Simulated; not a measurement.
Program: an electronic-structure code.

input.yaml

```yaml
crystal:
  periodic: [false, false, false]
  atoms:
    - { symbol: O, position_ang: [-1.294425, 1.61175, 0.511426] }
    - { symbol: C, position_ang: [-0.585037, 0.783731, 1.242588] }
    - { symbol: C, position_ang: [0.46785, -0.146037, 0.582369] }
    - { symbol: F, position_ang: [0.511135, -1.319837, 1.263434] }
    - { symbol: Si, position_ang: [0.062831, -0.519155, -1.284579] }
    - { symbol: H, position_ang: [-0.683927, 0.822737, 2.319861] }
    - { symbol: H, position_ang: [1.449206, 0.435875, 0.633141] }
    - { symbol: H, position_ang: [-1.134084, -1.282892, -1.420234] }
    - { symbol: H, position_ang: [-0.025991, 0.815379, -1.790087] }
    - { symbol: H, position_ang: [1.09369, -1.150013, -2.007208] }
magnetization:
  spin_polarized: true
basis:
  gaussian: { orbitals: STO-3G }
hamiltonian:
  xc: hf
md:
  timestep: 0.5
  n_steps: 25
  ensemble: nve
  temperature: 3000.0
  initial_velocities: maxwell_boltzmann
  seed: 945744
  temperature_schedule: [{ n_steps: 10, end_temperature: 100.0 }]
```

Launched with:

```bash
$ dft run input.yaml --threads 1 --pin off --max-ram 2048MiB --backend cpu --events-out ev --progress --plain --runs-dir out
```

Q: What does the program answer?

A: The program refused the input.

```
Error: invalid value for `md.temperature_schedule`: only applies to ensemble: nvt_langevin, nvt_nose_hoover or npt_langevin, whose set-point it moves — drop it or switch ensemble
```

The run behind this (10 atoms in its input) lasted 0.02 s of wall time on one thread of Arm Neoverse N1. The host was shared with other jobs. The program was a development build.
